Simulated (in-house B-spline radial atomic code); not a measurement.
Ionisation energies with and without relativity, with size and susceptibility from the Dirac run. Dirac energy differences include first-order Breit, QED and recoil terms. NIST's values go from ground level to ground level; the uncertainty of those that are theory runs from under 0.1 % in few-electron ions to several per cent in heavy many-electron ones. Computed with a B-spline radial code for spherical atoms: non-relativistic Hartree-Fock and Dirac-Hartree-Fock, averages of the configuration (point nuclei without relativity, finite nuclei with it).

```json
{"ion": "Tl4+", "configuration": "[Xe] 4f14 5d9", "configuration after": "[Xe] 4f14 5d8", "ionisation non-relativistic (eV)": "67.66", "ionisation Dirac Breit and QED (eV)": "65.90", "tabulated value (eV)": "62.6", "radius at density 0.001 (bohr)": "3.016", "diamagnetic susceptibility (10⁻⁶ cm³/mol)": "-26.747"}
{"ion": "Pb4+", "configuration": "[Xe] 4f14 5d10", "configuration after": "[Xe] 4f14 5d9", "ionisation non-relativistic (eV)": "70.17", "ionisation Dirac Breit and QED (eV)": "68.34", "tabulated value (eV)": "68.8", "radius at density 0.001 (bohr)": "2.978", "diamagnetic susceptibility (10⁻⁶ cm³/mol)": "-26.743"}
{"ion": "Bi4+", "configuration": "[Xe] 4f14 5d10 6s1", "configuration after": "[Xe] 4f14 5d10", "ionisation non-relativistic (eV)": "48.42", "ionisation Dirac Breit and QED (eV)": "54.18", "tabulated value (eV)": "54.856", "radius at density 0.001 (bohr)": "3.216", "diamagnetic susceptibility (10⁻⁶ cm³/mol)": "-28.376"}
{"ion": "Po4+", "configuration": "[Xe] 4f14 5d10 6s2", "configuration after": "[Xe] 4f14 5d10 6s1", "ionisation non-relativistic (eV)": "50.62", "ionisation Dirac Breit and QED (eV)": "56.60", "tabulated value (eV)": "57", "radius at density 0.001 (bohr)": "3.312", "diamagnetic susceptibility (10⁻⁶ cm³/mol)": "-29.737"}
{"ion": "At4+", "configuration": "[Xe] 4f14 5d10 6s2 6p1", "configuration after": "[Xe] 4f14 5d10 6s2", "ionisation non-relativistic (eV)": "45.53", "ionisation Dirac Breit and QED (eV)": "46.79", "tabulated value (eV)": "50.39", "radius at density 0.001 (bohr)": "3.507", "diamagnetic susceptibility (10⁻⁶ cm³/mol)": "-31.923"}
{"ion": "Rn4+", "configuration": "[Xe] 4f14 5d10 6s2 6p2", "configuration after": "[Xe] 4f14 5d10 6s2 6p1", "ionisation non-relativistic (eV)": "48.14", "ionisation Dirac Breit and QED (eV)": "49.49", "tabulated value (eV)": "52.9", "radius at density 0.001 (bohr)": "3.576", "diamagnetic susceptibility (10⁻⁶ cm³/mol)": "-33.664"}
{"ion": "Fr4+", "configuration": "[Xe] 4f14 5d10 6s2 6p3", "configuration after": "[Xe] 4f14 5d10 6s2 6p2", "ionisation non-relativistic (eV)": "50.77", "ionisation Dirac Breit and QED (eV)": "52.22", "tabulated value (eV)": "50", "radius at density 0.001 (bohr)": "3.59", "diamagnetic susceptibility (10⁻⁶ cm³/mol)": "-35.054"}
{"ion": "Ra4+", "configuration": "[Xe] 4f14 5d10 6s2 6p4", "configuration after": "[Xe] 4f14 5d10 6s2 6p3", "ionisation non-relativistic (eV)": "53.42", "ionisation Dirac Breit and QED (eV)": "54.98", "tabulated value (eV)": "52.9", "radius at density 0.001 (bohr)": "3.576", "diamagnetic susceptibility (10⁻⁶ cm³/mol)": "-36.16"}
{"ion": "Ac4+", "configuration": "[Xe] 4f14 5d10 6s2 6p5", "configuration after": "[Xe] 4f14 5d10 6s2 6p4", "ionisation non-relativistic (eV)": "56.09", "ionisation Dirac Breit and QED (eV)": "57.77", "tabulated value (eV)": "55", "radius at density 0.001 (bohr)": "3.548", "diamagnetic susceptibility (10⁻⁶ cm³/mol)": "-37.039"}
{"ion": "Th4+", "configuration": "[Xe] 4f14 5d10 6s2 6p6", "configuration after": "[Xe] 4f14 5d10 6s2 6p5", "ionisation non-relativistic (eV)": "58.79", "ionisation Dirac Breit and QED (eV)": "60.60", "tabulated value (eV)": "58", "radius at density 0.001 (bohr)": "3.511", "diamagnetic susceptibility (10⁻⁶ cm³/mol)": "-37.73"}
{"ion": "Pa4+", "configuration": "[Rn] 5f1", "configuration after": "[Xe] 4f14 5d10 6s2 6p6", "ionisation non-relativistic (eV)": "50.34", "ionisation Dirac Breit and QED (eV)": "42.76", "tabulated value (eV)": "44.3", "radius at density 0.001 (bohr)": "3.477", "diamagnetic susceptibility (10⁻⁶ cm³/mol)": "-37.735"}
{"ion": "U4+", "configuration": "[Rn] 5f2", "configuration after": "[Rn] 5f1", "ionisation non-relativistic (eV)": "52.49", "ionisation Dirac Breit and QED (eV)": "44.62", "tabulated value (eV)": "46", "radius at density 0.001 (bohr)": "3.439", "diamagnetic susceptibility (10⁻⁶ cm³/mol)": "-37.618"}
{"ion": "Np4+", "configuration": "[Rn] 5f3", "configuration after": "[Rn] 5f2", "ionisation non-relativistic (eV)": "54.58", "ionisation Dirac Breit and QED (eV)": "46.40", "tabulated value (eV)": "48", "radius at density 0.001 (bohr)": "3.401", "diamagnetic susceptibility (10⁻⁶ cm³/mol)": "-37.42"}
```

Timing: 52 timed runs behind this took 0.07 to 2.8 s of wall time each (median 0.67 s), on one thread (processor not recorded).
